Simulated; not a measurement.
Born–Oppenheimer molecular dynamics of CH4B2O (8 atoms, charge 0, multiplicity 1). It starts from a relaxed structure.

Theory: UHF/6-31G.

* ensemble: NVE (Milne-controlled integrator)
* time step: 0.5 fs
* steps asked: 150
* starting velocities drawn for: 300 K
* seed: 246710

Frames 1 fs apart, positions in Å, forces in eV/Å.

Velocities at 50.0 fs (Å/ps):

```
B -1.53 -1.49 3.55
C 4.40 0.01 -1.53
B -4.00 0.18 -0.28
O 1.34 1.02 -0.65
H -11.26 -12.80 -9.61
H -13.73 11.40 -0.66
H 8.19 -0.16 11.00
H 2.47 -0.61 -7.19
```

```xyz
8
Properties=species:S:1:pos:R:3:forces:R:3 time_fs=50.0 energy_less_start_eV=0.148 T=109
B -0.561 0.680 -0.632 0.15 -0.51 -0.93
C 0.655 0.303 0.302 -0.01 0.16 -0.14
B -0.102 -1.062 0.229 -0.35 -0.13 0.01
O -1.216 -0.573 -0.529 0.22 -0.36 0.54
H -0.910 1.500 -1.366 -0.23 0.67 -0.19
H 0.570 0.827 1.220 0.17 0.32 1.09
H 1.681 0.296 0.002 0.37 0.37 -0.30
H 0.158 -2.142 0.575 -0.33 -0.53 -0.08
8
Properties=species:S:1:pos:R:3:forces:R:3 time_fs=51.0 energy_less_start_eV=0.147 T=110
B -0.562 0.678 -0.629 0.18 -0.30 -1.21
C 0.659 0.303 0.301 -0.14 0.37 0.28
B -0.106 -1.062 0.229 -0.14 -0.18 0.05
O -1.214 -0.572 -0.530 0.09 -0.44 0.60
H -0.922 1.491 -1.377 -0.15 0.59 -0.05
H 0.557 0.840 1.224 0.25 0.07 0.70
H 1.691 0.297 0.011 0.25 0.37 -0.28
H 0.159 -2.145 0.568 -0.35 -0.47 -0.08
8
Properties=species:S:1:pos:R:3:forces:R:3 time_fs=52.0 energy_less_start_eV=0.146 T=111
B -0.563 0.676 -0.627 0.17 0.00 -1.51
C 0.663 0.303 0.299 -0.17 0.64 0.77
B -0.111 -1.062 0.229 0.09 -0.33 0.10
O -1.213 -0.572 -0.530 -0.05 -0.49 0.63
H -0.936 1.487 -1.387 -0.02 0.42 0.17
H 0.546 0.853 1.235 0.33 -0.27 0.16
H 1.704 0.303 0.018 0.02 0.36 -0.22
H 0.156 -2.153 0.559 -0.38 -0.33 -0.10
8
Properties=species:S:1:pos:R:3:forces:R:3 time_fs=53.0 energy_less_start_eV=0.154 T=102
B -0.565 0.674 -0.626 0.14 0.31 -1.74
C 0.668 0.304 0.298 -0.16 0.85 1.16
B -0.115 -1.062 0.228 0.33 -0.51 0.16
O -1.211 -0.571 -0.529 -0.17 -0.52 0.63
H -0.950 1.487 -1.397 0.11 0.23 0.38
H 0.539 0.864 1.247 0.40 -0.55 -0.31
H 1.716 0.311 0.023 -0.24 0.33 -0.16
H 0.150 -2.164 0.550 -0.41 -0.14 -0.12
8
Properties=species:S:1:pos:R:3:forces:R:3 time_fs=54.0 energy_less_start_eV=0.161 T=93
B -0.566 0.673 -0.627 0.13 0.56 -1.86
C 0.672 0.306 0.299 -0.18 0.94 1.34
B -0.119 -1.063 0.228 0.54 -0.67 0.20
O -1.210 -0.571 -0.529 -0.27 -0.52 0.61
H -0.962 1.489 -1.402 0.21 0.07 0.53
H 0.536 0.869 1.256 0.44 -0.70 -0.59
H 1.726 0.323 0.026 -0.44 0.28 -0.11
H 0.140 -2.176 0.539 -0.42 0.04 -0.12
8
Properties=species:S:1:pos:R:3:forces:R:3 time_fs=55.0 energy_less_start_eV=0.153 T=103
B -0.567 0.671 -0.630 0.15 0.70 -1.82
C 0.675 0.308 0.300 -0.28 0.87 1.28
B -0.122 -1.064 0.229 0.71 -0.76 0.21
O -1.209 -0.572 -0.528 -0.35 -0.49 0.57
H -0.973 1.492 -1.403 0.28 -0.02 0.59
H 0.536 0.868 1.260 0.42 -0.69 -0.62
H 1.732 0.337 0.028 -0.53 0.22 -0.10
H 0.126 -2.187 0.528 -0.40 0.18 -0.11
8
Properties=species:S:1:pos:R:3:forces:R:3 time_fs=56.0 energy_less_start_eV=0.127 T=137
B -0.567 0.671 -0.634 0.20 0.70 -1.62
C 0.679 0.311 0.302 -0.48 0.65 1.00
B -0.125 -1.066 0.229 0.83 -0.74 0.18
O -1.208 -0.572 -0.526 -0.39 -0.43 0.51
H -0.982 1.495 -1.398 0.29 -0.03 0.55
H 0.541 0.861 1.258 0.36 -0.54 -0.42
H 1.733 0.354 0.029 -0.47 0.15 -0.12
H 0.108 -2.197 0.515 -0.35 0.24 -0.06
8
Properties=species:S:1:pos:R:3:forces:R:3 time_fs=57.0 energy_less_start_eV=0.095 T=177
B -0.568 0.671 -0.640 0.29 0.58 -1.28
C 0.682 0.315 0.305 -0.73 0.30 0.51
B -0.127 -1.069 0.230 0.90 -0.63 0.11
O -1.207 -0.573 -0.525 -0.39 -0.33 0.43
H -0.987 1.497 -1.387 0.25 0.05 0.41
H 0.549 0.848 1.253 0.25 -0.26 0.00
H 1.730 0.372 0.029 -0.29 0.07 -0.18
H 0.087 -2.205 0.502 -0.27 0.22 0.00
8
Properties=species:S:1:pos:R:3:forces:R:3 time_fs=58.0 energy_less_start_eV=0.076 T=202
B -0.568 0.671 -0.646 0.39 0.36 -0.82
C 0.685 0.318 0.309 -1.00 -0.11 -0.08
B -0.128 -1.072 0.230 0.90 -0.43 0.01
O -1.207 -0.574 -0.523 -0.36 -0.21 0.34
H -0.990 1.500 -1.373 0.17 0.18 0.20
H 0.560 0.833 1.247 0.12 0.08 0.51
H 1.724 0.390 0.027 -0.05 0.00 -0.24
H 0.063 -2.211 0.489 -0.18 0.14 0.08
8
Properties=species:S:1:pos:R:3:forces:R:3 time_fs=59.0 energy_less_start_eV=0.073 T=205
B -0.568 0.672 -0.654 0.48 0.10 -0.30
C 0.687 0.322 0.312 -1.20 -0.47 -0.60
B -0.129 -1.076 0.231 0.86 -0.19 -0.10
O -1.206 -0.575 -0.521 -0.31 -0.08 0.24
H -0.992 1.505 -1.358 0.08 0.33 -0.03
H 0.572 0.819 1.246 0.01 0.35 0.92
H 1.717 0.409 0.023 0.15 -0.06 -0.29
H 0.038 -2.216 0.476 -0.07 0.01 0.17
8
Properties=species:S:1:pos:R:3:forces:R:3 time_fs=60.0 energy_less_start_eV=0.076 T=202
B -0.568 0.673 -0.661 0.52 -0.13 0.19
C 0.688 0.325 0.315 -1.29 -0.64 -0.84
B -0.128 -1.080 0.231 0.78 0.04 -0.20
O -1.206 -0.577 -0.518 -0.23 0.06 0.12
H -0.992 1.514 -1.342 0.00 0.45 -0.23
H 0.584 0.807 1.254 -0.07 0.45 1.00
H 1.712 0.427 0.016 0.25 -0.12 -0.30
H 0.012 -2.220 0.466 0.04 -0.11 0.25
8
Properties=species:S:1:pos:R:3:forces:R:3 time_fs=61.0 energy_less_start_eV=0.074 T=205
B -0.567 0.674 -0.669 0.49 -0.26 0.60
C 0.688 0.328 0.318 -1.22 -0.59 -0.73
B -0.127 -1.084 0.232 0.67 0.21 -0.28
O -1.206 -0.578 -0.516 -0.15 0.20 0.00
H -0.993 1.526 -1.329 -0.04 0.46 -0.34
H 0.595 0.801 1.271 -0.10 0.35 0.68
H 1.709 0.444 0.007 0.21 -0.18 -0.24
H -0.014 -2.225 0.457 0.14 -0.18 0.31
```

Of the whole run (75 fs, mean temperature of the second half 145 K): The conserved energy stayed within 0.0096 meV per atom of its start (net change -0.0015 meV per atom), so the integration is sound. The temperature averaged 0.48 of the 300 K drawn at the start: a run that starts near a minimum puts about half its kinetic energy into the potential. A run of 0.075 ps of so small a system gives no equilibrium averages. Limits of this set-up: no polarisation functions.

The run took 79 s on 1 CPU thread of a shared host.
